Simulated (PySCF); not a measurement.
**4-isopropylbenzonitrile (SMILES CC(C)c1ccc(C#N)cc1)**

Geometry:
```tsv
atom	x (Å)	y (Å)	z (Å)
C1	-2.505	-0.962	0.593
C2	-1.932	0.210	-0.204
C3	-2.578	1.534	0.203
C4	-0.424	0.271	-0.093
C5	0.202	0.483	1.144
C6	1.585	0.540	1.250
C7	2.383	0.385	0.106
C8	3.810	0.442	0.205
N9	4.966	0.488	0.284
C10	1.770	0.172	-1.137
C11	0.384	0.118	-1.225
H12	-3.593	-1.037	0.445
H13	-2.325	-0.839	1.672
H14	-2.051	-1.916	0.285
H15	-2.165	0.037	-1.268
H16	-2.177	2.373	-0.385
H17	-3.668	1.497	0.050
H18	-2.401	1.756	1.267
H19	-0.402	0.606	2.045
H20	2.060	0.705	2.218
H21	2.387	0.051	-2.029
H22	-0.086	-0.048	-2.198
```

The calculation used PySCF, quadratic response CAM-B3LYP/def2-SVPD first hyperpolarisability, Taylor convention, gas phase. Geometry: PBE0-D3(BJ)/def2-SVP.

Task: Give the tensor of the second harmonic β(−2ω;ω,ω) at 1064 nm in the axes of these coordinates.

Result: In au, Taylor convention; rows are the first index (the induced dipole):
```
       xx     yy     zz     xy     xz    yz
x  -233.8  +38.1  +39.3  -10.5   -9.3  -0.3
y   -10.4   +4.9    0.0  +36.2   -0.8  +3.3
z    -8.8   +3.3   -0.1   -0.8  +33.6  -0.2
```
Norm of βᵢ = ⅓ Σⱼ (βᵢⱼⱼ + βⱼᵢⱼ + βⱼⱼᵢ): 161.7 au, hyper-Rayleigh value 89.2 au.

The PySCF run behind this (22 atoms in its input) took 2.6 min of wall time on one thread of Arm Neoverse V2, with a peak memory of 1.4 GiB. The host was shared with other jobs.
